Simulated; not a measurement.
A structure relaxed at PBE0-D4/def2-SVP, charge 0, singlet:

```xyz
19

Ni    0.003   -0.191   -0.033
C    -1.154    1.279    0.857
C    -0.745    1.799   -0.421
C     0.657    1.834   -0.440
C     1.124    1.326    0.821
C     0.001    1.069    1.655
H    -2.186    1.135    1.175
H    -1.413    2.082   -1.233
H     1.288    2.147   -1.270
H     2.169    1.226    1.111
H     0.024    0.712    2.683
C     1.226   -1.704   -0.376
C     0.038   -1.764   -1.144
C    -1.177   -1.728   -0.420
H     1.293   -2.252    0.571
H     2.182   -1.532   -0.879
H     0.056   -1.586   -2.225
H    -1.268   -2.278    0.524
H    -2.117   -1.575   -0.958
```

Give its formula, name or SMILES.

NiCp(allyl) (C8H10Ni).

Summarise the bond lengths by kind (pairs closer than 1.2 times the sum of covalent radii, bridged metal pairs left out).

8 × C–Ni 1.93 to 2.17 Å; 7 × C–C 1.40 to 1.44 Å; 10 × C–H 1.09 to 1.10 Å. The metal has 8 neighbours: C 2.07 Å, C 2.16 Å, C 2.17 Å, C 2.07 Å, C 2.11 Å, C 1.98 Å, C 1.93 Å, C 1.98 Å.

Time and hardware: the PBE0-D4/def2-SVP relaxation behind this (19 atoms in its input) took 52 s of wall time on 4 threads of Arm Neoverse N1. The command was `dft run in.yaml --threads 4 --pin off --events-out ev --progress --plain --max-ram 8704MiB`. The host was shared, and the program was a development build.
